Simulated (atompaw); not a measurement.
**Pseudopotential generation for Cu: PAW (atompaw), PBE, scalar-relativistic.**

```
Element                 : copper (Cu)
Generator               : atompaw 4.2.0.5
Type                    : PAW
Functional              : PBE
Relativity              : scalar-relativistic
Frozen core             : [Ar]
Valence charge          : 11
Reference configuration : 3d10 4s0.75 4p0.25
Partial waves           : 4s (bound): rc 1.60 bohr; 4s channel at 0.05 Ry: rc 1.60 bohr; 4p (bound): rc 3.00 bohr; 4p channel at 0.3 Ry: rc 3.00 bohr; 3d (bound): rc 1.45 bohr; 3d channel at 0.65 Ry: rc 1.45 bohr
Local potential         : bessel scheme, radius 2.50 bohr
Core correction         : smooth core density matched at 3.00 bohr
Augmentation charge     : sinc compensation charge, radius 2.50 bohr; PAW radius 3.00 bohr; waves and projectors: modrrkj vanderbiltortho
```

All-electron outer shells of the reference configuration (PBE, scalar-relativistic, ld1.x):

```csv
shell,level (eV),outermost node (bohr),outermost maximum (bohr)
3s,-115.30,0.29,0.61
3p,-72.75,0.26,0.62
3d,-5.64,–,0.60
4s,-5.04,0.89,2.24
4p,-1.02,0.97,3.56
```

Does this generation succeed?

No. atompaw 4.2.0.5 stopped with "atompaw: The overlap operator has at least one negative eigenvalue!": the overlap operator built from these waves and projectors is not positive definite.

Time and hardware: the atompaw run behind this lasted 6 s of wall time on one thread (processor not recorded).
